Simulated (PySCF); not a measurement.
# Vertical excitation energies

Compound: C2H8PSi (charge +1).
SMILES: `[SiH3][C@@H]1C[PH2+]1`

Computed, not measured: PySCF, TDDFT wB97X-D/def2-SVPD, vertical, gas phase, core orbitals frozen in the response. Isolated species at its GFN2-xTB geometry, gas phase.

Task: List the vertical singlet excitations with oscillator strengths and describe the spectrum.

Result: 

| state | E (eV) | ν̃ (cm⁻¹) | f | \|μ\| (D) | main configurations (H = HOMO, L = LUMO) |
| --- | --- | --- | --- | --- | --- |
| S1 | 6.97 | 56220 | 0.062 | 1.54 | H→L (72%), H-1→L (16%) |
| S2 | 7.61 | 61360 | 0.096 | 1.82 | H-1→L (63%), H-4→L (14%), H→L (12%) |
| S3 | 7.81 | 62950 | 0.044 | 1.21 | H-2→L (69%), H-3→L (14%), H→L (10%) |
| S4 | 8.05 | 64940 | 0.017 | 0.74 | H→L+1 (77%) |
| S5 | 8.28 | 66750 | 0.031 | 0.99 | H→L+2 (66%), H→L+3 (19%) |
| S6 | 8.45 | 68180 | 0.017 | 0.72 | H-3→L (53%), H-4→L (20%), H-2→L (16%) |
| S7 | 8.60 | 69360 | 0.047 | 1.21 | H→L+3 (22%), H-1→L+1 (22%), H-1→L+2 (17%) |
| S8 | 8.63 | 69610 | 0.0047 | 0.38 | H→L+3 (40%), H-4→L (19%), H→L+2 (12%) |

Triplets, Tamm–Dancoff:

| state | E (eV) | λ (nm) | main configurations (H = HOMO, L = LUMO) |
| --- | --- | --- | --- |
| T1 | 5.77 | 214.9 | H→L (82%), H-3→L (12%) |
| T2 | 6.75 | 183.8 | H-1→L (55%), H-4→L (18%), H-3→L (12%) |
| T3 | 7.25 | 171.0 | H-2→L (31%), H-3→L (26%), H-4→L (18%) |

The lowest singlet lies at 6.97 eV (178 nm, vacuum ultraviolet) and is of moderate strength; its leading configuration is HOMO→LUMO (72%). The strongest level in the table is S2 at 7.61 eV (163 nm, f = 0.096). Löwdin shares by element: HOMO carbon 39%, phosphorus 22%, silicon 18% (atoms not listed hold the other 20%); LUMO phosphorus 41%, carbon 30%, hydrogen 10% or more (atoms not listed hold the other 18%). The oscillator strengths of these states sum to 0.318; summed over the whole spectrum of an exact calculation they would give the number of electrons, 48 (Thomas–Reiche–Kuhn). The listed states span 1.66 eV, and the widest gap between neighbours is 0.64 eV (S1 to S2). Of the 8 states listed, 7 reach f = 0.01 and none stays under 0.0005. No computed singlet lies in the visible range (380 to 750 nm); the lowest, at 178 nm, stands 3.71 eV above its violet end (3.26 eV). Only the lowest 8 singlets were computed, as vertical energies without vibronic structure.

Timing: the TDDFT wB97X-D/def2-SVPD run behind this (12 atoms in its input) took 48 s of wall time on one thread (processor not recorded).
